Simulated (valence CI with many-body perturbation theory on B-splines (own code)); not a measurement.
Energy levels of Fm¹⁸⁺

Calculated by configuration interaction combined with many-body perturbation theory (CI+MBPT): four valence electrons over a frozen Dirac-Fock core [Xe] 4f14 5d10, a basis of 8 s, 8 p, 9 d, 9 f, 6 g, 3 h, 2 i functions for each j, with the one-electron correlation potential Σ1, the two-electron term Σ2, the three-electron term Σ3, Breit, model QED; selected CI, second order for the rest, scaled by the run's own slope (own B-spline code, finite nucleus).

No measured levels were compared; by estimate terms of the open shell hold to a few per cent of their energy, and close levels can change places; configurations with another count of f electrons can be misplaced by thousands of cm⁻¹. Core correlation moves these levels by up to 16000 cm⁻¹, and in measured spectra 5 to 20 % of such shifts remained as error; rates that hang on mixing are uncertain with them.

Levels 1 to 45 of 75, with energies above the lowest level, (5f5/2^2 6s^2) J=4. "Leading %" is the weight of the configuration and term that name the level; weights of strongly mixed levels are sums over their largest components and can fall short. In the jj column 3d3/2^4 stands for four electrons in 3d with j = 3/2. Lifetimes count E1, E2, E3, M1 and M2 decay at the calculated energies, and are blank where another channel may lead or the interval is too uncertain; long ones can be off by a factor of two.

| No. | Configuration | Term | J | E (eV) | Leading % | Leading jj | Second component | Lifetime |
| --- | --- | --- | --- | --- | --- | --- | --- | --- |
| 1 | 5f2 6s2 | 3H | 4 | 0.000 | 82 | 5f5/2^2 6s^2 (98 %) | 15 % 5f2 6s2 1G |  |
| 2 | 5f2 6s2 | 3F | 2 | 1.176 | 75 | 5f5/2^2 6s^2 (91 %) | 20 % 5f2 6s2 1D | 2200 s |
| 3 | 5f2 6s2 | 3H | 5 | 2.921 | 99 | 5f5/2 5f7/2 6s^2 (99 %) |  | 3.46 ms |
| 4 | 5f2 6s2 | 1G | 4 | 3.601 | 44 | 5f5/2 5f7/2 6s^2 (96 %) | 39 % 5f2 6s2 3F | 9.63 ms |
| 5 | 5f2 6s2 | 3F | 3 | 3.672 | 98 | 5f5/2 5f7/2 6s^2 (98 %) |  | 5.80 ms |
| 6 | 5f2 6s2 | 3P | 0 | 4.750 | 82 | 5f5/2^2 6s^2 (88 %) | 15 % 5f2 6s2 1S | 1.99 s |
| 7 | 5f2 6s2 | 3H | 6 | 4.977 | 75 | 5f5/2 5f7/2 6s^2 (61 %) | 24 % 5f2 6s2 1I | 12.8 ms |
| 8 | 5f2 6s2 | 3P | 2 | 5.653 | 40 | 5f5/2 5f7/2 6s^2 (87 %) | 38 % 5f2 6s2 1D | 4.12 ms |
| 9 | 5f2 6s2 | 3P | 1 | 6.631 | 99 | 5f5/2 5f7/2 6s^2 (99 %) |  | 10.9 ms |
| 10 | 5f2 6s2 | 3F | 4 | 6.926 | 58 | 5f7/2^2 6s^2 (98 %) | 38 % 5f2 6s2 1G | 2.36 ms |
| 11 | 5f 6s2 6p | 3G | 3 | 6.954 | 71 | 5f5/2 6s^2 6p1/2 (99 %) | 21 % 5f 6s2 6p 1F | 46.0 ms |
| 12 | 5f2 6s2 | 1I | 6 | 7.533 | 75 | 5f7/2^2 6s^2 (61 %) | 24 % 5f2 6s2 3H | 3.01 ms |
| 13 | 5f 6s2 6p | 3F | 2 | 8.115 | 38 | 5f5/2 6s^2 6p1/2 (77 %) | 23 % 5f 6s2 6p 1D | 13.1 ms |
| 14 | 5f2 6s2 | 3P | 2 | 9.392 | 40 | 5f7/2^2 6s^2 (77 %) | 38 % 5f2 6s2 1D | 2.42 ms |
| 15 | 5f 6s2 6p | 3D | 3 | 10.721 | 50 | 5f7/2 6s^2 6p1/2 (98 %) | 32 % 5f 6s2 6p 3F | 6.19 ms |
| 16 | 5f 6s2 6p | 3G | 4 | 11.340 | 42 | 5f7/2 6s^2 6p1/2 (96 %) | 28 % 5f 6s2 6p 1G | 1.75 ms |
| 17 | 5f2 6s2 | 1S | 0 | 13.106 | 68 | 5f7/2^2 6s^2 (80 %) | 17 % 5f2 6s2 3P | 773 μs |
| 18 | 6s2 6p2 | 3P | 0 | 17.325 | 60 | 6s^2 6p1/2^2 (83 %) | 24 % 6s2 6p2 1S | 3.93 ms |
| 19 | 5f3 6s | 5I° | 4 | 22.337 | 79 | 5f5/2^3 6s (85 %) | 18 % 5f3 6s 3H° | 196 ns |
| 20 | 5f3 6s | 5I° | 5 | 23.354 | 65 | 5f5/2^3 6s (69 %) | 16 % 5f3 6s 3H° | 138 ns |
| 21 | 5f3 6s | 5F° | 1 | 24.704 | 57 | 5f5/2^3 6s (79 %) | 31 % 5f3 6s 3D° | 17.7 ns |
| 22 | 5f3 6s | 5F° | 2 | 25.092 | 36 | 5f5/2^3 6s (76 %) | 24 % 5f3 6s 3D° | 25.8 ns |
| 23 | 5f3 6s | 5I° | 6 | 25.230 | 86 | 5f5/2^2 5f7/2 6s (85 %) | 6 % 5f3 6s 3H° | 397 ns |
| 24 | 5f3 6s | 5G° | 2 | 25.951 | 67 | 5f5/2^3 6s (72 %) | 17 % 5f3 6s 3F° | 70.9 ns |
| 25 | 5f3 6s | 5I° | 5 | 26.077 | 29 | 5f5/2^2 5f7/2 6s (65 %) | 22 % 5f3 6s 3I° | 71.6 ns |
| 26 | 5f3 6s | 5F° | 3 | 26.502 | 38 | 5f5/2^3 6s (54 %) | 30 % 5f3 6s 5G° | 42.2 ns |
| 27 | 5f3 6s | 5I° | 7 | 26.722 | 80 | 5f5/2^2 5f7/2 6s (50 %) | 13 % 5f3 6s 3K° | 653 ns |
| 28 | 5f3 6s | 5S° | 2 | 26.737 | 41 | 5f5/2^2 5f7/2 6s (88 %) | 31 % 5f3 6s 5F° | 44.6 ns |
| 29 | 5f3 6s | 3G° | 4 | 26.784 | 30 | 5f5/2^2 5f7/2 6s (85 %) | 23 % 5f3 6s 3H° | 52.8 ns |
| 30 | 5f3 6s | 5G° | 3 | 26.967 | 39 | 5f5/2^2 5f7/2 6s (85 %) | 37 % 5f3 6s 5F° | 41.9 ns |
| 31 | 5f3 6s | 3I° | 5 | 27.398 | 48 | 5f5/2^2 5f7/2 6s (96 %) | 20 % 5f3 6s 3G° | 51.7 ns |
| 32 | 5f3 6s | 5F° | 4 | 27.797 | 35 | 5f5/2^2 5f7/2 6s (43 %) | 22 % 5f2 6s 6p 5I° | 4.45 ns |
| 33 | 5f2 6s 6p | 5I° | 4 | 27.963 | 33 | 5f5/2^2 6s 6p1/2 (56 %) | 20 % 5f3 6s 5F° | 4.16 ns |
| 34 | 5f3 6s | 5I° | 8 | 27.967 | 64 | 5f5/2^2 5f7/2 6s (44 %) | 29 % 5f3 6s 3K° | 31.3 ms |
| 35 | 5f3 6s | 5F° | 1 | 28.079 | 27 | 5f5/2^2 5f7/2 6s (80 %) | 24 % 5f3 6s 3P° | 14.0 ns |
| 36 | 5f3 6s | 3K° | 6 | 28.121 | 50 | 5f5/2^2 5f7/2 6s (91 %) | 34 % 5f3 6s 3I° | 82.5 ns |
| 37 | 5f3 6s | 3F° | 2 | 28.272 | 20 | 5f5/2^2 5f7/2 6s (67 %) | 18 % 5f3 6s 5S° | 17.9 ns |
| 38 | 5f3 6s | 5G° | 4 | 28.352 | 53 | 5f5/2^2 5f7/2 6s (74 %) | 14 % 5f3 6s 3H° | 27.2 ns |
| 39 | 5f3 6s | 3G° | 3 | 28.560 | 55 | 5f5/2^2 5f7/2 6s (78 %) | 15 % 5f3 6s 3F° | 22.3 ns |
| 40 | 5f3 6s | 5F° | 5 | 28.941 | 32 | 5f5/2 5f7/2^2 6s (48 %) | 28 % 5f3 6s 5G° | 8.16 ns |
| 41 | 5f3 6s | 5D° | 0 | 28.971 | 64 | 5f5/2^2 5f7/2 6s (99 %) | 35 % 5f3 6s 3P° | 1.96 μs |
| 42 | 5f3 6s | 3D° | 3 | 28.999 | 27 | 5f5/2^2 5f7/2 6s (74 %) | 21 % 5f3 6s 5D° | 21.1 ns |
| 43 | 5f3 6s | 3H° | 6 | 29.091 | 35 | 5f5/2^2 5f7/2 6s (60 %) | 32 % 5f3 6s 5G° | 15.2 ns |
| 44 | 5f3 6s | 5D° | 2 | 29.367 | 32 | 5f5/2^2 5f7/2 6s (81 %) | 29 % 5f3 6s 3F° | 9.75 ns |
| 45 | 5f3 6s | 3K° | 7 | 29.381 | 47 | 5f5/2^2 5f7/2 6s (68 %) | 30 % 5f3 6s 3L° | 433 ns |

Where two levels of one J and parity lie close, their mixing, g and order are uncertain.

The ionisation energy to 5f 6s2 2F°_5/2 of the next ion comes out as 364.2 eV (NIST: 377 ± 19 eV (theoretical)). All 75 levels together are meant to be complete up to 32.348 eV.

Cost: the run behind this took 8.3 min (wall time) on one thread of Intel Xeon at 2.3 GHz. The host was shared with other jobs, which can slow a run.
